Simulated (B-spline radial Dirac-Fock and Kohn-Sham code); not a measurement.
# What relativity does to the binding energies of Bk³³⁺

System: the Bk³³⁺ ion, 1s2 2s2 2p6 3s2 3p6 3d10 4s2 4p6 4d10 4f14 5s2 5p2.

Both columns are ΔSCF binding energies of the configuration average from a radial B-spline solver: non-relativistic Hartree-Fock with a point nucleus, and Dirac-Fock with a finite nucleus and the Coulomb interaction alone, averaged over the two j levels with weights 2j+1.

| shell | Hartree-Fock (eV) | Dirac-Fock (eV) | shift (eV) | shift (%) |
| --- | --- | --- | --- | --- |
| 1s | 113798.4 | 133496.4 | +19698.01 | +17.31 |
| 2s | 20932.6 | 26439.0 | +5506.40 | +26.31 |
| 2p | 20295.9 | 22214.8 | +1918.90 | +9.45 |
| 3s | 6157.3 | 7601.2 | +1443.84 | +23.45 |
| 3p | 5843.6 | 6409.0 | +565.36 | +9.67 |
| 3d | 5265.9 | 5249.2 | -16.76 | -0.32 |
| 4s | 2324.4 | 2742.3 | +417.87 | +17.98 |
| 4p | 2174.3 | 2337.8 | +163.54 | +7.52 |
| 4d | 1897.9 | 1898.4 | +0.47 | +0.02 |
| 4f | 1516.0 | 1479.3 | -36.63 | -2.42 |
| 5s | 1141.6 | 1280.0 | +138.39 | +12.12 |
| 5p | 1079.5 | 1134.4 | +54.94 | +5.09 |

Relativity binds 1s, 2s, 2p, 3s, 3p, 4s, 4p, 4d, 5s, 5p more strongly, among those listed most of all 2s in relative terms, and 3d, 4f more weakly, because the contracted s and p shells screen the nucleus better.

Values without a named source are computed, but for edge energies of neutral atoms, which are taken from tables.
